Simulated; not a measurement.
The numbers below are computed, except where a source is named.
Ir, 77 electrons, occupied as [Xe] 4f14 5d6.5 6s2 6d0.5 (fractional occupations, a model configuration).

Level of theory: scalar-relativistic Kohn-Sham, SCAN, spin-polarised, spherical densities, finite nucleus; open shells are filled with parallel spins first (spin-orbit coupling, left out, can overturn this in heavy ions); meta-GGA in the generalised Kohn-Sham scheme; Fermi nuclear charge, rms radius 5.4032 fm (a radial shooting solver on a logarithmic mesh with Libxc functionals).

Energy parts (hartree):
total: -17826.7056
kinetic: 19811.8586
electron-nucleus: -44216.5113
Hartree: 6925.2825
exchange-correlation: -347.3355

Orbitals (lengths in bohr, moments of r in powers of bohr):
orbital  occ.  eigenvalue (hartree)       <r^4>    <1/r>
1s up       1             -2800.310   4.816e-07    92.16
1s down     1             -2800.310   4.816e-07    92.16
2s up       1             -491.0340  0.00007121    21.61
2s down     1             -491.0280  0.00007121    21.61
2p up       3             -426.5250  0.00005706    19.36
2p down     3             -426.5191  0.00005706    19.36
3s up       1             -115.4297    0.002584    8.016
3s down     1             -115.4273    0.002584    8.016
3p up       3             -96.45341    0.002821    7.343
3p down     3             -96.45034    0.002821    7.343
3d up       5             -75.51628    0.002181    6.914
3d down     5             -75.51050    0.002181    6.913
4s up       1             -24.98047     0.05897    3.416
4s down     1             -24.96877     0.05894    3.415
4p up       3             -18.72771     0.07871    3.096
4p down     3             -18.71685     0.07857    3.095
4d up       5             -11.01910      0.1121    2.766
4d down     5             -11.00687      0.1115    2.767
4f up       7              -2.48860      0.2684    2.313
4f down     7              -2.47237      0.2594    2.318
5s up       1              -3.87424       1.698    1.368
5s down     1              -3.76312       1.669    1.382
5p up       3              -2.26614       3.189    1.164
5p down     3              -2.14428       3.255    1.169
5d up       5              -0.45574       19.36   0.7981
5d down   1.5              -0.36366       23.95   0.7764
6s up       1              -0.37348       105.5   0.4665
6s down     1              -0.33528       120.0   0.4617
6d up     0.5              -0.01574      124700  0.07025

The highest occupied level is 6d up at -0.428 eV. Spin moment in Bohr magnetons: 4. The spin density at the nucleus is -26.32 e/bohr^3 (1s -0.42, 2s -0.59, 3s 0.09, 4s 3.39, 5s -29.88, 6s 1.09).

Empty levels of this run are not shown, since the potential may be unsettled where no density lies.

Cost: the calculation behind this needed 0.39 s (wall time) on one thread (processor not recorded).
